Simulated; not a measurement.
C2H3BN, SMILES `[C-]#[N+][B-]C` (lower singlet) (charge -1, multiplicity 1). This singlet lies 0.29 eV below the relaxed triplet at the level frozen-core SC-NEVPT2@CASSCF(2e,2o)/aug-cc-pVTZ.

Cartesian coordinates (Å):
```xyz
7

C      2.6143     0.0458    -0.2468
N      1.5289    -0.3788    -0.0669
B      0.2372    -1.0028     0.1677
C     -0.9026     0.1051     0.0609
H     -1.9173    -0.2604     0.2142
H     -0.8542     0.5901    -0.9299
H     -0.7063     0.9009     0.8009
```
Charge -1, spin multiplicity 1.

The restricted HF start is unstable towards unrestricted orbitals.

Q: Give the natural occupations of the active orbitals, the CASSCF energy and the corrected energy for frozen-core SC-NEVPT2@CASSCF(6e,6o)/aug-cc-pVTZ // B3LYP-D3(BJ)/def2-TZVPD.

A: 
natural occupations: 1.98, 1.96, 1.95, 0.05, 0.04, 0.02
CASSCF energy: -156.7042 Ha
corrected energy: -157.1931 Ha
